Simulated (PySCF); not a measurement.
Intended: H4BeGeSe (SMILES [GeH3][Be][SeH]), singlet, at a GFN2-xTB geometry (such geometries of metal compounds can be far from the true shape), PySCF with CASSCF(6,4)/STO-3G.

PySCF was given this input:
```python
from pyscf import gto, scf, mcscf
import numpy

mol = gto.M(
    atom='''
Be    0.112097    0.032368   -0.039846
Se    0.777668    1.126781   -1.571729
H     2.195642    1.201299   -1.603845
Ge   -0.806871   -1.099773    1.531570
H    -0.872892   -2.588215    1.383855
H    -0.165272   -1.028319    2.882863
H    -2.226721   -0.832059    1.925047
''',
    basis='sto-3g',
    charge=0,
    spin=0,
    verbose=4,
)

mf = scf.RHF(mol)
mf.kernel()
mc = mcscf.CASSCF(mf, 4, 6)
mc.fix_spin_(ss=0.0)
mc.max_cycle_macro = 1
mc.kernel()
occ = numpy.linalg.eigvalsh(mc.fcisolver.make_rdm1(mc.ci, mc.ncas, mc.nelecas))[::-1]
ss = mc.fcisolver.spin_square(mc.ci, mc.ncas, mc.nelecas)[0]
print('natural occupations', occ.round(4), ' <S^2>', round(ss, 4))
```

What the program printed (banner, timings and long lists left out):

```
******** <class 'pyscf.mcscf.mc1step.CASSCF'> ********
CAS (3e+3e, 4o), ncore = 34, nvir = 7
max_cycle_macro = 1
max_cycle_micro = 4
conv_tol = 1e-07
conv_tol_grad = None
orbital rotation max_stepsize = 0.02
orbital rotation threshold for CI restart = 0.01
augmented hessian ah_max_cycle = 30
augmented hessian ah_conv_tol = 1e-12
augmented hessian ah_linear dependence = 1e-14
augmented hessian ah_level shift = 1e-08
augmented hessian ah_start_tol = 2.5
augmented hessian ah_start_cycle = 3
augmented hessian ah_grad_trust_region = 3
kf_trust_region = 3
kf_interval = 4
ci_response_space = 4
ci_grad_trust_region = 3
with_dep4 0
natorb = False
canonicalization = True
sorting_mo_energy = False
ao2mo_level = 2
internal_rotation = False
******** <class 'pyscf.fci.addons.SpinPenaltyFCISolver'> ********
max. cycles = 50
conv_tol = 1e-08
davidson only = True
linear dependence = 1e-12
level shift = 0.001
max iter space = 12
nroots = 1
pspace_size = 400
spin = None
CASCI E = -4442.15077942439  S^2 = 0.0000000
Set conv_tol_grad to 0.000316228
macro iter   1 ( 21 JK    4 micro), CASSCF E = -4442.15222160726  dE = -1.44218286e-03  S^2 = 0.0000000
               |grad[o]|=0.00412  |grad[c]|=0.0149  |ddm|=0.0177  |maxRot[o]|=0.242
1-step CASSCF not converged,   1 macro ( 21 JK   4 micro) steps
CASSCF canonicalization
Density matrix diagonal elements [1.99145072 1.99938312 1.99998179 0.00918437]
CASSCF energy = -4442.15222160726
CASCI E = -4442.15222160726  E(CI) = -6.32678496932203  S^2 = 0.0000000
natural occupations [2.     1.9994 1.9915 0.0091]  <S^2> 0.0
```

Problem. What went wrong, and how is it mended?

Solution. max_cycle_macro is too small. The run doesn't converge: `1-step CASSCF not converged,   1 macro ( 21 JK   4 micro) steps`. Mend: leave the default.
```diff
 mc.fix_spin_(ss=0.0)
-mc.max_cycle_macro = 1
 mc.kernel()
```
The mended run converges to -4442.15519 Eh.
